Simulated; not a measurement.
CH6OSiSn, SMILES `[OH][SnH]1[CH2][SiH2]1`, relaxed with RKS PBE-D4/def2-SVP from a rough embedded geometry. The force threshold is 0.03 eV/Å; the program also tests the step.

Total charge 0; spin multiplicity 1. Sn: def2 effective core potential.

Start:

```xyz
10

O     1.794   -1.395   -1.045
Sn    1.149   -0.403    0.477
C    -0.965   -0.327    0.289
Si   -0.613    1.398   -0.103
H     1.434   -1.005   -1.860
H     1.458   -1.072    2.085
H    -1.523   -0.375    1.312
H    -1.412   -0.928   -0.482
H    -0.569    1.686   -1.579
H    -0.753    2.420    0.906
```

Problem. By how much does the energy fall, and how many steps does the optimiser take? (Estimate.)

Solution. The calculation gave: 68.27 kJ/mol, in 13 steps, 2 of them rejected.

Problem. Which bonds change most? (Best estimate.)

Solution. Computed: Sn2–C3 from 2.124 to 2.251 Å; O1–Sn2 from 1.928 to 2.027 Å; C3–Si4 from 1.803 to 1.895 Å; Sn2–Si4 from 2.586 to 2.519 Å.

Problem. Give the relaxed structure. (Estimate.)

Solution. The calculation gave: 
```xyz
10

O     1.619   -1.654   -1.126
Sn    1.070   -0.405    0.373
C    -1.179   -0.310    0.379
Si   -0.593    1.431   -0.086
H     2.238   -1.171   -1.708
H     1.759   -1.000    1.840
H    -1.702   -0.437    1.346
H    -1.655   -0.897   -0.429
H    -0.787    1.901   -1.499
H    -0.771    2.543    0.909
```
